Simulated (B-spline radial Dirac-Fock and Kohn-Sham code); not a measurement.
# Db: input and output of one calculation

ΔSCF core binding energies without Breit or QED terms, calculated with a radial B-spline solver. Keys: rel is the Hamiltonian (dirac, or spin-free x2c and nr, where L3 and M5 stand for the whole 2p and 3d shells), method is hf or an exchange,correlation pair (spin-unpolarised, also for the hole states), nuc the nuclear model, radius_factor scales its radius, rmax is the box in bohr, h the logarithmic mesh step, order the B-spline order, points the quadrature points per cell, c_factor scales the speed of light, and damp, ndamp, maxit and tol steer the iteration. The run stops when the commutator error falls below 10·tol·max(1, Z/10), or the numerical noise floor, and the energy has settled to about 1e-8 Ha; the virial ratio is −V/T.

Input (task.json):

```json
{"items": [{"Z": 105, "q": 0, "cfg": [[1, 0, 2], [2, 0, 2], [2, 1, 6], [3, 0, 2], [3, 1, 6], [3, 2, 10], [4, 0, 2], [4, 1, 6], [4, 2, 10], [4, 3, 14], [5, 0, 2], [5, 1, 6], [5, 2, 10], [5, 3, 14], [6, 0, 2], [6, 1, 6], [6, 2, 3], [7, 0, 2]], "A": 268, "rrms": 5.9599, "do": "settings", "holes": ["K", "L3", "M5"],
  "settings": [{"rel": "dirac", "method": "b88,lyp", "nuc": "gauss", "radius_factor": 1.0, "rmax": 45.0, "h": 0.3, "order": 8, "points": 10, "c_factor": 1.0, "maxit": 60, "damp": 0.8, "ndamp": 3, "tol": 1e-08}]}]}
```

Command: `python xray2_run.py task.json out`

Ground-state iterations:

```
iter   energy (Ha)        error
   1   -39716.79274726  5.42e+00
   2   -39717.80867292  5.49e-01
   3   -39720.95347362  3.43e-01
   4   -39721.39214462  2.40e-01
   5   -39721.30660426  1.31e-01
   6   -39721.40037354  8.99e-02
   7   -39721.55198019  1.72e-02
   8   -39721.56081002  2.30e-03
   9   -39721.56102096  4.70e-04
  10   -39721.56103245  1.77e-05
  11   -39721.56103247  1.59e-06
  12   -39721.56103247  1.04e-07
```

The ground state converged in 12 iterations, with total energy -39721.56103 Ha, virial ratio 1.74755 and highest orbital energy -2.42 eV. ΔSCF binding energies: K (1s) 162072.4 eV, L3 (2p3/2) 23422.1 eV, M5 (3d5/2) 5131.4 eV.
